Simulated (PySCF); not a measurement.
The aim was a calculation of H2Zn, singlet, geometry from GFN2-xTB (such geometries of metal compounds can be far from the true shape) with BHANDHLYP/6-31G in PySCF.

Here is a job for PySCF.
```python
from pyscf import gto, scf, dft

mol = gto.Mole()
mol.atom = '''
    Zn    0.000000    0.000000    0.000000
    H    -0.000000   -0.000000   -1.499255
    H     0.000000    0.000000    1.499255
'''
mol.basis = '6-31g'
mol.charge = 0
mol.spin = 0
mol.verbose = 3
mol.build()

mf = dft.RKS(mol)
mf = mf.define_xc_('0.5*HF + 0.5*B88, LYP', xctype='GGA')
mf.kernel()
```

What the program printed (banner, timings and long lists left out):

```
converged SCF energy = -1745.29326430711
```

Find the mistake and give the fix.

The hybrid was given through define_xc_ with an HF term. The run ends without an error, but the exact-exchange term is dropped: -1745.29326 Eh against -1780.17417 Eh for the correct input. Mend: mf.xc = 'bhandhlyp'.
```diff
 mf = dft.RKS(mol)
-mf = mf.define_xc_('0.5*HF + 0.5*B88, LYP', xctype='GGA')
+mf.xc = 'bhandhlyp'
 mf.kernel()
```
